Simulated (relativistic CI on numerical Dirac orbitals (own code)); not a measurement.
## No LXXIX: sensitivity of the levels to the model

Base calculation: Dirac-Coulomb-Breit CI, separate exchange-only KLI orbitals for each configuration, model QED (radiative potential, 1s self-energy scaled to tabulated hydrogen-like ionisation energies), unscaled Slater integrals.

Configuration list (outside the closed core [Ne]): 3s²3p⁶3d⁶, 3s²3p⁵3d⁷, 3s²3p⁴3d⁸, 3s3p⁶3d⁷, 3p⁶3d⁸, 3s3p⁵3d⁸, 3s²3p⁶3d⁵4s, 3s²3p⁶3d⁵4p, 3s²3p⁴3d⁷4s, 3s²3p⁶3d⁵4d, 3s²3p⁵3d⁶4s, 3s²3p⁶3d⁵4f, 3s²3p⁴3d⁷4p, 3s²3p⁴3d⁷4d, 3s²3p⁵3d⁶4p, 3s²3p⁶3d⁴4s², 3s3p⁵3d⁷4s, 3s²3p⁶3d⁴4s4p, 3s²3p⁶3d⁵5s, 3s3p⁶3d⁶4s, 3s²3p⁵3d⁵4s², 3s²3p⁶3d⁵5p, 3p⁶3d⁷4s, 3s3p⁶3d⁶4p, 3s²3p⁶3d⁵5f, 3p⁶3d⁷4p, 3s3p⁶3d⁵4s², 3p⁶3d⁷4d. Levels of other configurations are missing.

Variants: (1) valence Slater integrals scaled by 0.9; (2) only the first configuration; (3) one mean potential for all configurations. Shifts of the energy above 3s²3p⁶3d⁶ ³F4, in eV, for the lowest level and the first level of each name with at least 55 % of one term (blank where a level changes its place among those of its configuration and J or its character, or is not in the variant):

```
         Level     Base   Δ(1)   Δ(2)   Δ(3)
 3s²3p⁶3d⁶ ³F4     0.00   0.00   0.00   0.00
 3s²3p⁶3d⁶ ³P0    45.93  -3.72  +2.10  -0.01
 3s²3p⁶3d⁶ ³H6   318.35  -0.62  -1.47  +0.01
 3s²3p⁶3d⁶ ³G5   319.64  -0.48  -1.12  +0.01
 3s²3p⁶3d⁶ ³F3   360.06  -3.92  +0.45   0.00
 3s²3p⁶3d⁶ ³P1   360.41  -3.62  +0.69   0.00
 3s²3p⁶3d⁶ ⁵D2   626.44  +1.54  -0.70  +0.02
 3s²3p⁶3d⁶ ⁵D0   630.24  +1.24  -0.50  +0.02
 3s²3p⁶3d⁶ ³H5   638.27  -0.35  -1.43  +0.02
 3s²3p⁶3d⁶ ¹I6   641.20  -0.99  -1.75  +0.03
 3s²3p⁶3d⁶ ¹S0   739.89  -9.45  +2.09   0.00
3s²3p⁵3d⁷ ³P°0   827.14  +3.84         -0.63
3s²3p⁵3d⁷ ³F°4   851.49  +1.45         -0.63
3s²3p⁵3d⁷ ⁵G°5  1128.09  +4.64         -0.63
3s²3p⁵3d⁷ ³I°7  1153.74  +1.33         -0.63
```

At this charge energies of transitions that change n are usually good to better than 1 %, and those within a shell (Δn = 0) to a few per cent.

Ionisation energy from the two ground configurations alone: base 10468.8 eV. The NIST ASD value (theoretical) is 10470 eV.

LS names give the leading component of a level, which can be under half, so a name can repeat, a term be missing and a line seem to break the LS rules.

Run times: 4 timed runs behind this took 0.05 to 20 s of wall time each, on one thread (processor not recorded).
